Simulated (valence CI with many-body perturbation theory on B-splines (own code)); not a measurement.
**E1 transitions of Db XCIII**

Calculated by relativistic CI+MBPT: three valence electrons over a frozen Dirac-Fock core [Ne], radial functions for each j: 11 s, 11 p, 10 d, 8 f, 5 g, 2 h, with the one-electron correlation potential Σ1, the two-electron term Σ2, the three-electron term Σ3, Breit, model QED; selected CI, second order for the rest, scaled by the run's own slope (own B-spline code, finite nucleus).

The last digits are not significant, and no measured levels were compared; by estimate large intervals hold to a few tenths of a per cent, small ones and those within an open d or f shell to about a per cent.

Lines 51 to 100 of 555 in falling wavelength, among levels below 9111.1 eV, chosen from the strongest by gf and those to the six lowest levels. Wavelengths and rates use the calculated energies. Electric multipoles are in the length gauge with retardation, E1 and E2 with the static RPA response of the core. Weak lines are less certain than strong ones. Lines between different terms over intervals too small for the method are left out, as are lines whose strength nearly cancels. The highest levels of a list are the least certain.

Levels are named by their leading jj configuration (3d3/2^4 stands for four electrons in 3d with j = 3/2), which in mixed levels can hold well under half, so a name can repeat and another be missing. Letters in brackets count levels of one name in rising energy.

| λ vac (nm) | Upper | Lower | A (s⁻¹) | log gf | Branch % |
| --- | --- | --- | --- | --- | --- |
| 1.703 | (3s 3d3/2 3d5/2) J=5/2 [b] | (3s 3p3/2 3d3/2) J=5/2 [c] | 6.33e+11 | -0.78 | 0.6 |
| 1.702 | (3p1/2 3d3/2 3d5/2) J=5/2 [b] | (3p1/2 3p3/2 3d3/2) J=3/2 [b] | 7.26e+11 | -0.72 | 1.1 |
| 1.701 | (3s 3d5/2^2) J=3/2 | (3s 3p3/2 3d5/2) J=3/2 [b] | 9.76e+11 | -0.77 | 16.3 |
| 1.700 | (3d3/2 3d5/2^2) J=5/2 [a] | (3p3/2 3d3/2 3d5/2) J=3/2 [b] | 1.92e+12 | -0.30 | 3.4 |
| 1.697 | (3p3/2 3d5/2^2) J=7/2 [b] | (3p3/2^2 3d5/2) J=5/2 [b] | 3.83e+12 | 0.12 | 5.5 |
| 1.697 | (3p1/2 3d5/2^2) J=7/2 | (3p1/2 3p3/2 3d5/2) J=5/2 [b] | 1.99e+12 | -0.16 | 51.6 |
| 1.692 | (3d3/2 3d5/2^2) J=5/2 [b] | (3p3/2 3d3/2 3d5/2) J=3/2 [c] | 1.10e+12 | -0.55 | 2.1 |
| 1.690 | (3p3/2 3d3/2 3d5/2) J=7/2 [b] | (3p3/2^2 3d3/2) J=7/2 | 1.01e+12 | -0.46 | 0.9 |
| 1.685 | (3s 3p1/2 3d5/2) J=3/2 | (3s 3p1/2 3p3/2) J=1/2 | 1.45e+12 | -0.61 | 38.2 |
| 1.685 | (3d3/2^2 3d5/2) J=5/2 [a] | (3p3/2 3d3/2^2) J=5/2 | 6.34e+11 | -0.79 | 0.6 |
| 1.681 | (3s 3p1/2 3d5/2) J=5/2 [a] | (3s 3p1/2 3p3/2) J=5/2 | 5.62e+10 | -1.85 | 2.8 |
| 1.681 | (3p3/2 3d3/2 3d5/2) J=5/2 [a] | (3p3/2^2 3d3/2) J=3/2 [a] | 5.21e+11 | -0.88 | 0.4 |
| 1.678 | (3p3/2 3d3/2 3d5/2) J=5/2 [b] | (3p3/2^2 3d3/2) J=3/2 [a] | 6.40e+11 | -0.79 | 0.6 |
| 1.676 | (3s 3d3/2 3d5/2) J=1/2 | (3s 3p3/2 3d3/2) J=1/2 [b] | 1.66e+12 | -0.86 | 1.4 |
| 1.674 | (3p1/2 3p3/2 3d5/2) J=3/2 [a] | (3p1/2 3p3/2^2) J=3/2 | 7.94e+11 | -0.87 | 2.1 |
| 1.673 | (3d3/2 3d5/2^2) J=7/2 [a] | (3p3/2 3d3/2 3d5/2) J=5/2 [a] | 5.87e+11 | -0.71 | 1.1 |
| 1.672 | (3p3/2 3d3/2 3d5/2) J=3/2 [c] | (3p3/2^2 3d3/2) J=3/2 [b] | 1.38e+12 | -0.64 | 1.2 |
| 1.670 | (3p3/2 3d5/2^2) J=5/2 [b] | (3p3/2^2 3d5/2) J=3/2 | 1.20e+12 | -0.52 | 1.7 |
| 1.666 | (3s 3d5/2^2) J=9/2 | (3s 3p3/2 3d5/2) J=7/2 [a] | 2.17e+12 | -0.04 | 51.8 |
| 1.665 | (3p3/2 3d5/2^2) J=5/2 [a] | (3p3/2^2 3d5/2) J=7/2 | 7.96e+11 | -0.70 | 1.2 |
| 1.665 | (3d3/2 3d5/2^2) J=7/2 [b] | (3p3/2 3d3/2 3d5/2) J=9/2 [b] | 4.36e+11 | -0.84 | 0.8 |
| 1.665 | (3s 3d3/2 3d5/2) J=5/2 [b] | (3s 3p3/2 3d3/2) J=3/2 [b] | 1.01e+12 | -0.60 | 0.9 |
| 1.661 | (3d3/2^2 3d5/2) J=5/2 [a] | (3p3/2 3d3/2^2) J=3/2 [a] | 1.08e+12 | -0.57 | 1.1 |
| 1.660 | (3d3/2^2 3d5/2) J=9/2 | (3p3/2 3d3/2^2) J=7/2 | 1.87e+12 | -0.11 | 1.9 |
| 1.660 | (3p1/2 3d3/2 3d5/2) J=5/2 [a] | (3p1/2 3p3/2 3d3/2) J=3/2 [a] | 9.65e+11 | -0.62 | 22.3 |
| 1.660 | (3p3/2 3d5/2^2) J=7/2 [a] | (3p3/2^2 3d5/2) J=9/2 | 4.59e+11 | -0.82 | 0.7 |
| 1.659 | (3s 3d5/2^2) J=3/2 | (3s 3p3/2 3d5/2) J=1/2 | 9.78e+11 | -0.79 | 16.3 |
| 1.659 | (3p3/2 3d5/2^2) J=7/2 [a] | (3p3/2^2 3d5/2) J=7/2 | 5.72e+11 | -0.72 | 0.9 |
| 1.658 | (3p1/2 3p3/2 3d5/2) J=1/2 | (3p1/2 3p3/2^2) J=1/2 | 1.57e+12 | -0.89 | 13.6 |
| 1.658 | (3s 3p3/2 3d5/2) J=1/2 | (3s 3p3/2^2) J=1/2 | 2.09e+12 | -0.76 | 48.3 |
| 1.656 | (3s 3d5/2^2) J=7/2 | (3s 3p3/2 3d5/2) J=7/2 [b] | 1.03e+12 | -0.47 | 18.7 |
| 1.655 | (3p3/2 3d3/2 3d5/2) J=5/2 [d] | (3p3/2^2 3d3/2) J=3/2 [b] | 1.97e+12 | -0.31 | 1.7 |
| 1.653 | (3d3/2 3d5/2^2) J=7/2 [b] | (3p3/2 3d3/2 3d5/2) J=5/2 [c] | 5.12e+11 | -0.78 | 1.0 |
| 1.652 | (3p1/2 3d3/2 3d5/2) J=9/2 | (3p1/2 3p3/2 3d3/2) J=7/2 | 1.65e+12 | -0.17 | 89.2 |
| 1.652 | (3d3/2^2 3d5/2) J=7/2 | (3p3/2 3d3/2^2) J=5/2 | 1.47e+12 | -0.32 | 1.5 |
| 1.651 | (3d3/2^2 3d5/2) J=7/2 | (3p3/2 3d3/2^2) J=7/2 | 4.53e+11 | -0.83 | 0.5 |
| 1.649 | (3p3/2 3d5/2^2) J=9/2 | (3p3/2^2 3d5/2) J=9/2 | 2.01e+12 | -0.09 | 3.0 |
| 1.648 | (3p3/2 3d5/2^2) J=9/2 | (3p3/2^2 3d5/2) J=7/2 | 1.21e+12 | -0.31 | 1.8 |
| 1.647 | (3p1/2 3d5/2^2) J=9/2 | (3s 3d3/2 3d5/2) J=7/2 [a] | 1.11e+12 | -0.35 | 33.1 |
| 1.647 | (3s 3p3/2 3d5/2) J=5/2 [a] | (3s 3p3/2^2) J=5/2 | 1.46e+12 | -0.45 | 10.6 |
| 1.646 | (3p3/2 3d3/2 3d5/2) J=7/2 [c] | (3p3/2^2 3d3/2) J=5/2 | 2.83e+12 | -0.04 | 2.5 |
| 1.646 | (3p3/2^2 3d5/2) J=3/2 | (3p3/2^3) J=3/2 | 2.66e+12 | -0.36 | 2.0 |
| 1.646 | (3d3/2^2 3d5/2) J=5/2 [b] | (3p3/2 3d3/2^2) J=3/2 [b] | 1.86e+12 | -0.34 | 1.8 |
| 1.643 | (3d3/2 3d5/2^2) J=5/2 [b] | (3p3/2 3d3/2 3d5/2) J=5/2 [c] | 6.71e+11 | -0.79 | 1.3 |
| 1.643 | (3p3/2 3d3/2 3d5/2) J=5/2 [c] | (3p3/2^2 3d3/2) J=5/2 | 1.42e+12 | -0.46 | 1.2 |
| 1.643 | (3s 3d3/2 3d5/2) J=7/2 [b] | (3s 3p3/2 3d3/2) J=5/2 [b] | 2.18e+12 | -0.15 | 3.4 |
| 1.643 | (3p3/2 3d5/2^2) J=5/2 [b] | (3p3/2^2 3d5/2) J=5/2 [a] | 1.89e+12 | -0.34 | 2.7 |
| 1.641 | (3p3/2 3d5/2^2) J=3/2 [a] | (3p3/2^2 3d5/2) J=5/2 [a] | 1.93e+12 | -0.51 | 2.8 |
| 1.641 | (3d3/2 3d5/2^2) J=3/2 [b] | (3p3/2 3d3/2 3d5/2) J=1/2 [b] | 1.15e+12 | -0.73 | 2.2 |
| 1.640 | (3d3/2 3d5/2^2) J=5/2 [b] | (3p3/2 3d3/2 3d5/2) J=7/2 [c] | 6.53e+11 | -0.80 | 1.2 |

Timing: the calculation behind this took 81 s on one thread of Intel Xeon Platinum 8559C (Emerald Rapids). The host was shared with other jobs.
